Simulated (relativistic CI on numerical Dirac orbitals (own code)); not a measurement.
Calculated at this level of theory: Dirac-Coulomb-Breit CI, KLI orbitals optimised for each configuration, model QED, unscaled Slater integrals (own radial code, finite nucleus).

The strongest absorption lines from the ground level of an ion, among the configurations computed and to levels below about 32300 eV (vacuum wavelength in Å, gf): 0.4548 (0.22), 0.5667 (0.18), 0.5759 (0.95), 0.6082 (0.29), 0.6266 (0.029), 2.2355 (0.44).

(1) Which ion is it?
A. Lr⁹⁷⁺
B. Cm⁹²⁺
C. Cm⁹⁰⁺
D. Ac⁸³⁺

Results:

(1) C. Cm⁹⁰⁺ has 6 electrons and the ground level 2s²2p² ³P0; the strongest line goes to 2s²2p3d ³D°1. The pattern of lines fixes the number of electrons, and along that sequence the line energies rise steadily with the charge (about as its square where n changes within one kind of shell, about linearly where n is kept but much faster in heavy ions where fine structure, which grows about as Z⁴, sets the gap, and irregularly where shells cross), which fixes Z. Configurations outside the model, such as inner-shell arrays, can give stronger lines. At this charge energies of transitions that change n are usually good to better than 1 %, and those within a shell (Δn = 0) to a few per cent.

LS names give the leading component of a level, which can be under half, so a name can repeat, a term be missing and a line seem to break the LS rules.

Run time: the calculation behind this needed 1.5 s of wall time on one thread (processor not recorded).
